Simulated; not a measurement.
C$_{2}$H$_{8}$BBrGaN, SMILES `C[N](C)[GaH][BH]Br`. Charge 0, multiplicity 1.

```xyz
14

C    -0.7059   -0.1183   -1.8741
N    -0.1317   -0.1347   -0.5537
C     0.7752   -1.2360   -0.3591
Ga   -0.5226    1.1135    0.7253
B     0.4111    0.9117    2.5863
Br    0.0362    2.1721    3.9656
H    -1.2705   -1.0398   -2.0790
H     0.0702   -0.0383   -2.6495
H    -1.3862    0.7275   -1.9881
H     1.1934   -1.2229    0.6489
H     1.6111   -1.2000   -1.0730
H     0.2715   -2.2029   -0.5041
H    -1.5395    2.2040    0.2440
H     1.1874    0.0639    2.9105
```

(1) List the harmonic frequencies (cm⁻¹, unscaled) at PBE0-D4/def2-TZVP. (An estimate is asked.)

Results:

(1) Computed: 16i, 63, 99, 133, 194, 244, 260, 301, 328, 447, 490, 569, 631, 647, 739, 1007, 1021, 1084, 1113, 1160, 1236, 1300, 1437, 1461, 1468, 1477, 1493, 1514, 1971, 2628, 2976, 2981, 3013, 3021, 3119, 3120.

Wall-clock time of a run on this molecule: PBE0-D4/def2-TZVP vibrational analysis, 3.4 min. It ran on one NVIDIA H100 GPU, with 2 threads of AMD EPYC 7R13. Shared host and GPU; development build.
